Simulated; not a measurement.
Reactions of CH$_{8}$BClSi$_{2}$ (`CB[SiH]([SiH3])Cl`).

Gas-phase electronic energies from the program, PBE0-D4/def2-TZVP geometries. CCSD(T)/CBS is the MP2 limit (def2-TZVPP, def2-QZVPP) plus CCSD(T) − MP2 in def2-TZVPP, frozen cores. This one scheme is used for every species. DFT in def2-TZVPP. Each species was taken in one conformer, which may not be the lowest.

| reaction | r2SCAN-D4 (kJ/mol) | ωB97X-V (kJ/mol) | MP2/CBS(def2) (kJ/mol) | ωB97M-V (kJ/mol) | CCSD(T)/CBS(def2) (kJ/mol) |
| --- | --- | --- | --- | --- | --- |
| `CB[SiH]([SiH3])Cl` + `BOCO` → `BO[SiH]([SiH3])Cl` + `CBCO` | -140 | -141 | -157 | -148 | -147 |
| `CB[SiH]([SiH3])Cl` + `B1B[SiH2]1` → `[SiH3]B1B[SiH2]1` + `CB[SiH2]Cl` | -6 | -9 | -15 | -9 | -11 |
| `CB[SiH]([SiH3])Cl` + HCl → `CBCl` + `[SiH3][SiH2]Cl` | -110 | -112 | -117 | -114 | -110 |
| `CB[SiH]([SiH3])Cl` + `CCNC` → `CCN(C)C` + `B[SiH]([SiH3])Cl` | 81 | 75 | 75 | 78 | 75 |
| `CB[SiH]([SiH3])Cl` + `NB(F)[SiH3]` → `CNB(F)[SiH3]` + `B[SiH]([SiH3])Cl` | 96 | 88 | 94 | 93 | 90 |
| `CB[SiH]([SiH3])Cl` + `C=C(O)F` → `C=C(F)O[SiH3]` + `CB[SiH2]Cl` | -65 | -73 | -80 | -76 | -74 |
| `CB[SiH]([SiH3])Cl` + PH₃ → `CBP` + `[SiH3][SiH2]Cl` | -38 | -35 | -41 | -35 | -37 |

Largest T1 diagnostic: 0.015, for `[SiH3]B1B[SiH2]1`.

Wall-clock times of runs on species here: PBE0-D4/def2-TZVP vibrational analysis (15 runs), 1.5 s to 4.7 min each. They ran on 2 to 4 threads of various Arm Neoverse and Intel Xeon processors (where recorded), plus one NVIDIA H100 GPU for one of the runs. Some shared hosts and GPUs; development build.
